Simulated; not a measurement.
The numbers below are computed, except where a source is named.
All-electron atom: Ir IV in [Xe] 4f14 5d6 (the NIST ground configuration). Code: a radial shooting solver on a logarithmic mesh with Libxc functionals. Model: non-relativistic Kohn-Sham, r2SCAN, spin-unpolarised, spherical densities, point nucleus; meta-GGA in the generalised Kohn-Sham scheme; relativity is left out, which matters for an element this heavy.

Normalised radial functions P(r) = r R(r), r in bohr:

```
   r/bohr * 4d, o 5p, + 5d (the largest magnitude, 1.58, reaches the edge; | marks zero, & curves that meet)
0.0009996                             &
 0.001333                             &
 0.001764                             &
 0.002353                             &
 0.003113                             &
 0.004152                             &
 0.005494                             &
 0.007327                             &o
 0.009695                             &o
  0.01293                             & o
  0.01725                             +*o
  0.02282                             +* o
  0.03044                             |+* o
  0.04027                             |+   &
  0.05371                             | + o   *
  0.07107                             | o +       *
  0.09478                           o |    +         *
   0.1254                       o     |    +          *
   0.1673                       o     |  +      *
   0.2213                          *+o|
   0.2952           *           +     |      o
   0.3906  *                   +      |         o
   0.5209    *                     +  |  o
   0.6893             *      o        |    +
   0.9193           o          *      |           +
    1.216            o              * |              +
    1.622                  o          *             +
    2.147                        o    *        +
    2.863                            o*   +
    3.788                             &+
    5.052                             &
```

4d: eigenvalue -330.90 eV, 1 radial node at r = 0.210 bohr, <r> = 0.481 bohr, 90 % of the charge inside 0.716 bohr. 5p: eigenvalue -82.760 eV, 3 radial nodes at r = 0.0804, 0.228, 0.559 bohr, <r> = 1.17 bohr, 90 % of the charge inside 1.69 bohr. 5d: eigenvalue -37.948 eV, 2 radial nodes at r = 0.202, 0.588 bohr, <r> = 1.51 bohr, 90 % of the charge inside 2.28 bohr.

Run time: the calculation behind this needed 0.08 s (wall time) on one thread (processor not recorded).
